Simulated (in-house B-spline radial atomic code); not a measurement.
# wB97X excitations of Lr II (Lr+)

Method: wB97X. Computed with a B-spline radial code for spherical atoms: linear response of the closed shell [Rn] 5f14 7s2 with the functional's adiabatic kernel; scalar-relativistic (spin-free one-electron X2C), finite nucleus, no spin-orbit coupling, no double excitations, S, P, D and F terms only; shells from n = 5 respond. Only terms of natural parity with L up to 3 were computed.

Spin-orbit coupling is strong here, so these LS terms don't match observed levels.

Command:
```bash
python run_td.py task.json out
```
Settings (radii: box in bohr, nucleus in fm):
```
Z                        103
electrons                102
configuration            [Rn] 5f14 7s2
hamiltonian              x2c
method                   wb97x
box_radius               41.61
rms_radius               5.94651
intervals                73
```

Cost of the run: 5.1 s on 1 thread of Intel(R) Xeon(R) Platinum 8259CL CPU @ 2.50GHz (Skylake/Cascade Lake) (shared host).

The lowest states, in the order of their Tamm-Dancoff energies; the method's threshold (minus the highest occupied level) is 14.179 eV. Labels give the largest channel, * marks a mixed state, and oscillator strengths are full-response dipole values. Semilocal kernels can invert the small singlet-triplet splittings of Rydberg terms. Energies in eV:

```tsv
state	full response	Tamm-Dancoff	oscillator strength
7s → 6d 3D	3.316	3.340	-
7s → 6d 1D	3.999	4.103	-
7s → 7p 3P	5.448	5.470	-
7s → 7p 1P	6.069	6.207	2.08
7s → 8s 3S	8.398	8.413	-
7s → 8s 1S	?	?	-
7s → 7d 3D	?	?	-
7s → 7d 1D	9.743	9.751	-
7s → 8p 3P	9.804	9.811	-
7s → 8p 1P	10.175	10.190	0.0464
```

Problem. Where does 7s → 7d 3D lie?

Solution. At 9.716 eV in full response, 9.730 eV in Tamm-Dancoff.

Problem. Where does 7s → 8s 1S lie?

Solution. At 8.703 eV in full response, 8.722 eV in Tamm-Dancoff.

Problem. How large is the singlet-triplet splitting of 7s → 6d (D terms) in Tamm-Dancoff?

Solution. 0.763 eV, from the unrounded values.

Problem. What polarisabilities and dispersion coefficient does the method give?

Solution. Dipole 49.15 bohr³, quadrupole 624.5 bohr⁵, C6 507.7 hartree·bohr⁶ for two such species.
